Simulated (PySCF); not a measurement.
2,2-dimethoxypentane, C7H16O2.
Atom-mapped SMILES: `[CH3:1][CH2:2][CH2:3][C:4]([CH3:5])([O:6][CH3:7])[O:8][CH3:9]` (hydrogens: H10, H11, H12 on C1; H13, H14 on C2; H15, H16 on C3; H17, H18, H19 on C5; H20, H21, H22 on C7; H23, H24, H25 on C9)

Computed with PySCF at PBE0/pcSseg-1, non-relativistic, on one gas-phase PBE0-D3(BJ)/def2-SVP geometry that isn't relaxed in the solvent. The solvent is an IEF-PCM continuum (Bondi radii, 1.10 Å for H, scaled by 1.2). Only the electrostatic response of the medium enters.

Gas phase at PBE0/pcSseg-1: HOMO -7.51 eV, LUMO 1.55 eV, dipole 0.27 D.

Question: What does the continuum do to the energy, the frontier levels and the dipole at PBE0/pcSseg-1 in dimethylsulfoxide?

Answer: 
```json
{"solvent": "dimethylsulfoxide", "ε": "46.83", "E(solvent) − E(gas) (kcal/mol)": "-3.69", "polarisation term (kcal/mol)": "-4.06", "distortion of the solute (kcal/mol)": "0.37", "HOMO (eV)": "-7.59", "LUMO (eV)": "1.63", "dipole (D)": "0.20"}
```

Polarisation term: ½ Σ q·V over the induced surface charges. Distortion: the rise of the solute's own energy as its density leaves the gas-phase optimum.

Question: Which IAO charges (PBE0/pcSseg-1) respond most in dimethylsulfoxide (means over atoms taken as equivalent)?

Answer: 
```csv
atoms,environment,gas (e),solvent (e),change
O6/O8,ether oxygen,-0.406,-0.420,-0.014
C5,methyl carbon,-0.430,-0.435,-0.005
C7/C9,methoxy carbon,-0.203,-0.208,-0.005
H20 (×6),methyl hydrogen,+0.133,+0.138,+0.005
C1,methyl carbon,-0.406,-0.410,-0.004
H15/H16,methylene hydrogen,+0.131,+0.134,+0.003
H17/H18/H19,methyl hydrogen,+0.146,+0.149,+0.003
C3,chain CH2 carbon,-0.265,-0.268,-0.003
H10/H11/H12,methyl hydrogen,+0.133,+0.136,+0.003
H13/H14,methylene hydrogen,+0.131,+0.130,-0.001
C4,sp3 carbon bearing two oxygens,+0.400,+0.400,0.000
C2,chain CH2 carbon,-0.243,-0.243,0.000
```

Rough CPU time on one thread of a shared machine: about 2.3 min. This is the whole shielding run at PBE0/pcSseg-1 in dimethylsulfoxide, SCF included.

Shape of the structure used: `[CH3:1][CH2:2][CH2:3][C:4]([CH3:5])([O:6][CH3:7])[O:8][CH3:9]`: C1–C2–C3–C4 175°, C2–C3–C4–C5 58°, C3–C4–O6–C7 177°, C3–C4–O8–C9 56°.

Time and hardware: of two timed runs behind this (PBE0/pcSseg-1 NMR shielding; inputs of 25 atoms), the shorter needed 55 s of wall time and the longer 2.4 min, on one thread (processor not recorded).
